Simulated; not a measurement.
Molecule: C₄H₁₀N (charge 0, doublet). SMILES: C[C](C)CN
Geometry from a B3LYP-D3(BJ)/def2-TZVP optimisation:
```xyz
15

C     -0.5226     1.4138    -0.5471
C     -0.4763    -0.0086    -0.1091
C     -1.7611    -0.7376     0.0771
C      0.7365    -0.5146     0.6026
N      1.9810    -0.1230    -0.0679
H      0.4708     1.7841    -0.7963
H     -0.9232     2.0608     0.2515
H     -1.1822     1.5470    -1.4090
H     -1.6142    -1.8187     0.1333
H     -2.4632    -0.5264    -0.7337
H     -2.2685    -0.4375     1.0095
H      0.6365    -1.6009     0.7442
H      0.7777    -0.0828     1.6176
H      2.0542    -0.5868    -0.9664
H      2.7857    -0.3959     0.4831
```
Charge 0, spin multiplicity 2.

Wanted: atomisation energy, in kcal/mol. Set-up: atomisation electronic, to ground-state atoms; non-relativistic; spin-orbit terms left out; open shells spin-unrestricted; frozen cores in correlated levels; no dispersion term unless named. CBS marks a two-point X^-3 extrapolation of the correlation energy; Hartree-Fock from the larger set. Ab initio and DFT rows: single points at B3LYP-D3(BJ) geometries.

```tsv
species	coefficient	E at HF/3-21G, Eh	E at B3LYP/def2-TZVPD, Eh
C[C](C)CN	-1	-210.51733	-213.23023
C atom	+4	-37.48107	-37.85953
H atom	+10	-0.49620	-0.50215
N atom	+1	-54.10539	-54.60405
```

Coupled cluster is a level with limits of its own, used here on species with T1 under 0.025 (0.045 for open shells) and stable references: CCSD(T)/CBS(cc-pVTZ,cc-pVQZ). Value to compare with, CCSD(T)/CBS(cc-pVTZ,cc-pVQZ): 1361.6 kcal/mol. 1 Eh = 627.5095 kcal/mol.

Problem. Compute it at each level from the table, and compare with CCSD(T)/CBS(cc-pVTZ,cc-pVQZ).

Solution. 
- HF/3-21G: the sum of coefficient times E is 1.52566 Eh, or 957.37 kcal/mol. Result: 957.4 kcal/mol. Its difference against CCSD(T)/CBS(cc-pVTZ,cc-pVQZ) is -404.2 kcal/mol.
- B3LYP/def2-TZVPD: the sum of coefficient times E is 2.16656 Eh, or 1359.54 kcal/mol. Result: 1359.5 kcal/mol. Its difference against CCSD(T)/CBS(cc-pVTZ,cc-pVQZ) is -2.1 kcal/mol.
